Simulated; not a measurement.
Reactions of `CO[SiH](O)O[SiH3]`.

Program: an electronic-structure code. Geometries: PBE0-D4/def2-TZVP. ΔE: electronic, gas phase. CBS: MP2 limit from def2 TZ/QZ plus the TZ coupled-cluster correction, frozen cores. This one scheme is used for every species. DFT in def2-TZVPP. B3LYP here is the variant with VWN-RPA as its local correlation; programs differ in this. Open shells (•) are unrestricted, without spin–orbit coupling. Elements past krypton have def2 core potentials. For Br, Ga, In outer-core shells are correlated without core-valence functions, which leaves a few kJ/mol of doubt a bond. Scalar relativity is left out up to krypton. One conformer a species, not always the lowest.

```json
{"reaction": "`CO[SiH](O)O[SiH3]` + `[SiH3]OP` → `CO[SiH2]O[SiH3]` + `O[SiH2]OP`", "B3LYP-D4 (kJ/mol)": "9", "CCSD(T)/CBS(def2) (kJ/mol)": "8"}
{"reaction": "`CO[SiH](O)O[SiH3]` + `C[N](C)[In]([NH2])[OH]` → `CO[SiH](N)O` + `C[N](C)[In]([OH])[O][SiH3]`", "B3LYP-D4 (kJ/mol)": "26", "CCSD(T)/CBS(def2) (kJ/mol)": "25"}
{"reaction": "`CO[SiH](O)O[SiH3]` + `[OH][GaH][Br]` → `O[SiH](Br)O[SiH3]` + `C[O][GaH][OH]`", "B3LYP-D4 (kJ/mol)": "91", "CCSD(T)/CBS(def2) (kJ/mol)": "87"}
{"reaction": "`CO[SiH](O)O[SiH3]` + `O[SiH](Cl)CCl` → `CO[SiH](O)O[SiH2]O` + `ClC[SiH2]Cl`", "B3LYP-D4 (kJ/mol)": "-8", "CCSD(T)/CBS(def2) (kJ/mol)": "-10"}
{"reaction": "`CO[SiH](O)O[SiH3]` + `CO[SiH](O)Cl` → `CO[SiH](Cl)O[SiH3]` + `CO[SiH](O)O`", "B3LYP-D4 (kJ/mol)": "0", "CCSD(T)/CBS(def2) (kJ/mol)": "-1"}
{"reaction": "`CO[SiH](O)O[SiH3]` → `C[O]`• + `O[SiH]O[SiH3]`•", "B3LYP-D4 (kJ/mol)": "503", "CCSD(T)/CBS(def2) (kJ/mol)": "543"}
{"reaction": "`CO[SiH](O)O[SiH3]` + `FB([SiH3])Br` → `O[SiH]([SiH3])O[SiH3]` + `COB(F)Br`", "B3LYP-D4 (kJ/mol)": "-28", "CCSD(T)/CBS(def2) (kJ/mol)": "-22"}
{"reaction": "`CO[SiH](O)O[SiH3]` + HBr → `CO[SiH](Br)O[SiH3]` + H₂O", "B3LYP-D4 (kJ/mol)": "12", "CCSD(T)/CBS(def2) (kJ/mol)": "6"}
{"reaction": "`CO[SiH](O)O[SiH3]` + `NC(O)O` → `NC(O)O[SiH3]` + `CO[SiH](O)O`", "B3LYP-D4 (kJ/mol)": "21", "CCSD(T)/CBS(def2) (kJ/mol)": "21"}
{"reaction": "`CO[SiH](O)O[SiH3]` + HCl → `CO[SiH](Cl)O[SiH3]` + H₂O", "B3LYP-D4 (kJ/mol)": "5", "CCSD(T)/CBS(def2) (kJ/mol)": "2"}
```

Largest T1 diagnostic: 0.019, for `C[O]`•.

Wall-clock times of runs on species here (2 to 17 atoms): PBE0-D4/def2-TZVPP single point (27 runs), 0.2 to 11 s each on 2 to 4 threads, plus one NVIDIA H100 GPU for 6 of the runs; B3LYP-D4/def2-TZVPP single point (27 runs), 0.25 to 16 s each on 2 to 4 threads, plus one NVIDIA H100 GPU for 6 of the runs; PBE0-D4/def2-TZVP relaxation (27 runs), 0.65 s to 4.5 min each on 2 to 4 threads, plus one NVIDIA H100 GPU for 9 of the runs; PBE0-D4/def2-TZVP vibrational analysis (19 runs), 0.8 s to 4 min each on 2 to 4 threads, plus one NVIDIA H100 GPU for 3 of the runs. They ran on various AMD EPYC, Arm Neoverse and Intel Xeon processors (where recorded). Some hosts and some GPUs were shared with other jobs. The program was a development build.
